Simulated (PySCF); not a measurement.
## Electron correlation in Pd+ (palladium, charge +1)

[Kr] 4d9, 2D determinant. Calculation: PySCF 2.14, in x2c-TZVPPall with one added diffuse shell each of s, p, d, f type (9s7p7d3f1g, 95 functions); the spin-free X2C one-electron Hamiltonian (Gaussian nucleus). Frozen: [Kr]; 9 electrons correlated.

| level | correlation energy (mhartree) |
| --- | --- |
| CCSD | -271.55 |
| (T) | -9.26 |
| CCSD(T) | -280.81 |

Diagnostics: T1 = 0.0042, D1 = 0.0103, largest double amplitude 0.023.

Cost of the coupled-cluster step: of the order of 40 core-seconds, for 9 correlated electrons.
